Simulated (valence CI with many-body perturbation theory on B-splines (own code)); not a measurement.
Cm56+: calculated level list

Computed by relativistic CI+MBPT: four valence electrons over a frozen Dirac-Fock core [Kr], a basis of 9 s, 9 p, 10 d, 8 f, 5 g, 3 h, 1 i functions for each j, with the one-electron correlation potential Σ1, the two-electron term Σ2, the three-electron term Σ3, Breit, model QED; selected CI, second order for the rest (own B-spline code, finite nucleus).

The last digits are not significant, and no measured levels were compared; by estimate large intervals hold to a few tenths of a per cent, small ones and those within an open d or f shell to about a per cent. The list stops below the first excitations out of the core. Only levels of the ground parity were solved; by the run's estimate the other parity begins above the list, which can be wrong where configurations are misplaced.

Levels 1 to 19 of 19, with energies above the lowest level, (4d3/2^4) J=0. "Leading %" is the weight of the configuration and term that name the level; weights of strongly mixed levels are sums over their largest components and can fall short. In the jj column 3d3/2^4 stands for four electrons in 3d with j = 3/2.

| No. | Configuration | Term | J | E (eV) | Leading % | Leading jj | g | Second component |
| --- | --- | --- | --- | --- | --- | --- | --- | --- |
| 1 | 4d4 | 3P | 0 | 0.00 | 61 | 4d3/2^4 (99 %) |  | 23 % 4d4 5D |
| 2 | 4d4 | 5D | 1 | 67.24 | 53 | 4d3/2^3 4d5/2 (100 %) | 1.493 | 46 % 4d4 3P |
| 3 | 4d4 | 3F | 4 | 74.40 | 27 | 4d3/2^3 4d5/2 (100 %) | 1.051 | 26 % 4d4 1G |
| 4 | 4d4 | 5D | 2 | 76.36 | 24 | 4d3/2^3 4d5/2 (98 %) | 1.172 | 21 % 4d4 1D |
| 5 | 4d4 | 3F | 3 | 77.98 | 32 | 4d3/2^3 4d5/2 (99 %) | 1.092 | 20 % 4d4 3G |
| 6 | 4d4 | 5D | 2 | 139.19 | 60 | 4d3/2^2 4d5/2^2 (99 %) | 1.341 | 14 % 4d4 3P |
| 7 | 4d4 | 5D | 0 | 139.49 | 68 | 4d3/2^2 4d5/2^2 (99 %) |  | 24 % 4d4 1S |
| 8 | 4d4 | 3H | 4 | 141.53 | 40 | 4d3/2^2 4d5/2^2 (99 %) | 1.133 | 32 % 4d4 5D |
| 9 | 4d4 | 5D | 3 | 142.32 | 47 | 4d3/2^2 4d5/2^2 (98 %) | 1.194 | 27 % 4d4 3G |
| 10 | 4d4 | 3H | 5 | 144.65 | 65 | 4d3/2^2 4d5/2^2 (100 %) | 1.082 | 34 % 4d4 3G |
| 11 | 4d4 | 1I | 6 | 146.69 | 56 | 4d3/2^2 4d5/2^2 (100 %) | 1.064 | 44 % 4d4 3H |
| 12 | 4d4 | 3D | 1 | 147.48 | 46 | 4d3/2^2 4d5/2^2 (99 %) | 1.028 | 37 % 4d4 3P |
| 13 | 4d4 | 3F | 3 | 148.82 | 45 | 4d3/2^2 4d5/2^2 (99 %) | 1.042 | 24 % 4d4 3G |
| 14 | 4d4 | 3G | 4 | 149.76 | 50 | 4d3/2^2 4d5/2^2 (99 %) | 1.032 | 41 % 4d4 1G |
| 15 | 4d4 | 3F | 2 | 150.55 | 34 | 4d3/2^2 4d5/2^2 (99 %) | 1.065 | 29 % 4d4 3P |
| 16 | 4d4 | 3F | 2 | 157.59 | 55 | 4d3/2^2 4d5/2^2 (99 %) | 0.958 | 27 % 4d4 3P |
| 17 | 4d4 | 3F | 4 | 160.37 | 64 | 4d3/2^2 4d5/2^2 (99 %) | 1.169 | 31 % 4d4 1G |
| 18 | 4d4 | 1D | 2 | 167.79 | 52 | 4d3/2^2 4d5/2^2 (98 %) | 1.081 | 23 % 4d4 3P |
| 19 | 4d4 | 1S | 0 | 177.64 | 58 | 4d3/2^2 4d5/2^2 (97 %) |  | 42 % 4d4 3P |

The ionisation energy to 4d3 2D_3/2 of the next ion comes out as 3516.5 eV (NIST: 3515 ± 5 eV (theoretical)). All 19 levels together are meant to be complete up to 196.71 eV.

Run time: the run behind this took 1.9 min (wall time) on one thread of Arm Neoverse V1. The host was shared with other jobs.
